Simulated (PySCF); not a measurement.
Cartesian coordinates in Å; atom numbers follow the order of the lines, from 1:
```xyz
12

In   -0.061   -0.078    0.120
C     2.105   -0.166    0.078
H     2.439   -1.014   -0.539
H     2.478   -0.329    1.102
H     2.549    0.761   -0.311
C    -1.208    1.755   -0.019
H    -2.288    1.560    0.034
H    -0.984    2.267   -0.968
H    -0.928    2.434    0.802
P    -1.310   -2.232    0.525
H    -2.302   -1.956   -0.466
H    -0.489   -3.001   -0.356
```

Geometry: PBE0-D3(BJ)/def2-SVP; GIAO shifts from PySCF, gas phase, scalar relativity only through the core potential, averaged over equivalent atoms.

At KT2/pcSseg-1 (def2-TZVP on In) (148 basis functions, 19 s wall time on 1 thread of an Arm Neoverse V1, shared host):
| atoms | δ (ppm) |
| --- | --- |
| C2/C6 | 4.0 |
| H11/H12 | 1.64 |
| H3/H4/H5/H7/H8/H9 | 0.48 |
| P10 | -248.4 |

δ = σ(ref) − σ, references computed at the same level: TMS for ¹³C (σ = 183.22 ppm), ¹H (σ = 31.18 ppm); ³¹P (σ = 325.43 ppm) vs H3PO4.

**Question.** Estimate the result of repeating the calculation with PBE0/pcSseg-1 (def2-TZVP on In).

**Answer.** 
```
            atoms  δ at PBE0/pcSseg-1 (def2-TZVP on In)  change
            C2/C6                                   0.4    -3.6
          H11/H12                                  1.48   -0.16
H3/H4/H5/H7/H8/H9                                  0.35   -0.13
              P10                                -271.5   -23.1
```

References, each an isolated molecule treated in the same way: ¹³C (σ = 184.41 ppm), ¹H (σ = 31.27 ppm) against TMS; H3PO4 for ³¹P (σ = 310.13 ppm).

The largest change is at P10 (phosphorus bonded to In, 2 H). Cost: 148 basis functions, 19 s wall time on 1 thread of an Arm Neoverse V1, shared host.

In is described by an effective core potential, so it has no shielding of its own here; spin–orbit effects on the atoms bonded to it, which can be large, are absent, and the values of these neighbours are rough. Experimental scales use liquid or dissolved standards, which lie at an offset from isolated H3PO4.
